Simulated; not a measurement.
Charge is removed step by step from the 2p3/2 level of neutral uranium, starting from [He] 2s2 2p(1/2: 2, 3/2: 4) 3s2 3p6 3d10 4s2 4p6 4d10 4f14 5s2 5p6 5d10 5f3 6s2 6p6 6d1 7s2. All-electron calculation, Dirac Kohn-Sham, PBEsol, spin-unpolarised, spherical densities, point nucleus; open shells fill j = l - 1/2 first. Program: a radial shooting solver on a logarithmic mesh with Libxc functionals.

| removed (e) | E - E(0) (eV) | eigenvalue (eV) | E minus straight line (eV) |
|---|---|---|---|
| 0 | 0.000 | -17020.3 | 0.000 |
| 0.125 | 2129.9 | -17057.4 | -16.318 |
| 0.25 | 4264.4 | -17094.6 | -27.993 |
| 0.375 | 6403.5 | -17131.9 | -35.015 |
| 0.5 | 8547.3 | -17169.2 | -37.374 |
| 0.625 | 10695.8 | -17206.6 | -35.061 |
| 0.75 | 12849.0 | -17244.1 | -28.067 |
| 0.875 | 15006.8 | -17281.6 | -16.383 |
| 1 | 17169.4 | -17319.3 | 0.000 |

Removing the whole electron costs 17169.4 eV by Delta-SCF, against 17020.3 eV from minus the eigenvalue at the starting occupation. Slater's transition state (half an electron removed) gives 17169.2 eV. Integrating minus the eigenvalue over the occupation (Janak's theorem) gives 17169.4 eV. The mean slope of the eigenvalue, de/dn, is 299 eV per electron.

Run times: 9 timed runs behind this needed 0.22 s of wall time each, on one thread (processor not recorded).
